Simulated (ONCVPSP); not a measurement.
## americium: ONCV pseudisation with PBE, scalar-relativistic reference atom.

americium, optimised norm-conserving Vanderbilt (ONCV), made with ONCVPSP 4.0.1 (PBE, scalar-relativistic). Core [Xe] 4f14 5d10, reference 5f6 6s2 6p6 6d1 7s2. Waves: 6s+7s: rc 2.50 bohr, ncon 3, nbas 7, qcut 3.7 1/bohr, 2 projectors; 6p: rc 2.70 bohr, ncon 4, nbas 8, qcut 5.8 1/bohr, 3 projectors, debl 0.7 Ha; 6d: rc 3.60 bohr, ncon 4, nbas 9, qcut 4.2 1/bohr, 1 projector; 5f: rc 1.25 bohr, ncon 3, nbas 7, qcut 10.1 1/bohr, 2 projectors, debl 0.5 Ha. Local part: polynomial inside 0.85 bohr (lpopt 5, dvloc0 6 Ha). Core correction: Teter function, fcfact 6, rcfact 1.5.

In the p channel the program set the typed energies aside and used -0.931, 0.250, 0.950 Ha.

All-electron outer shells of the reference configuration (PBE, scalar-relativistic, ld1.x):

```csv
shell,level (eV),outermost node (bohr),outermost maximum (bohr)
5d,-115.66,0.41,0.75
6s,-54.03,0.73,1.26
6p,-25.33,0.83,1.50
5f,-5.99,0.41,0.95
7s,-4.45,1.64,3.31
6d,-2.10,1.00,2.27
```

(1) Estimate the cutoffs (Ha) at which the residual kinetic energy of the hardest occupied pseudo-wave falls to 1 and 0.1 mHa per electron.

(2) Does the potential have ghost states?

(3) Which valence shell sets the plane-wave cutoff?

(4) Tests: 5f7 6s2 6p6 6d0 7s2; 5f7 6s2 6p6 6d0 7s1; 5f7 6s2 6p6 6d0 7s0; 5f7 6s2 6p6 6d0.5 7s1.5. Which has the largest error in its energy relative to the reference configuration, and how large is it?

Answers

(1) 50 Ha and 135 Ha.

(2) Ghosts flagged at negative energy: s at -376.8 eV, p at -143.2 eV, d at -87.1 eV; no localised positive-energy state flagged. A true bound ghost makes a file unfit for plane-wave use.

(3) 5f: 50 Ha for 1 mHa per electron, against 6 Ha for 6p.

(4) 5f7 6s2 6p6 6d0 7s2, with -52 meV (all-electron minus pseudo) on -2.65 eV.

Run time: the ONCVPSP run behind this took 10 s of wall time on one thread (processor not recorded).
